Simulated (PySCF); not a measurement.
(E)-1,1-difluorobut-2-ene (C4H6F2), SMILES FC(F)/C=C/C.

The structure is a stationary point at PBE0-D3(BJ)/def2-SVP. The values are those of a single conformer.

Two levels are set side by side: PBE/def2-TZVP (PySCF) and r2SCAN/def2-TZVP (PySCF). Same geometry, gas phase. Differences are taken from unrounded values.

```
quantity                     r2SCAN
---------------------------  ------
orbital gap (eV)               5.85
highest occupied level (eV)   -6.84
lowest empty level (eV)       -0.99
dipole moment (D)              2.39
mean polarisability (bohr³)    51.6
```

### Question
What does PBE give, and how far is it from r2SCAN? (Estimate from the structure and the level; the computed values follow.)

### Answer

| quantity | PBE | PBE minus r2SCAN |
|---|---|---|
| orbital gap (eV) | 5.41 | -0.44 |
| highest occupied level (eV) | -6.63 | 0.21 |
| lowest empty level (eV) | -1.22 | -0.22 |
| dipole moment (D) | 2.30 | -0.10 |
| mean polarisability (bohr³) | 52.7 | 1.1 |

Rough cost on one machine, each run with all the roots and properties that it gave: r2SCAN against PBE about 4 times.
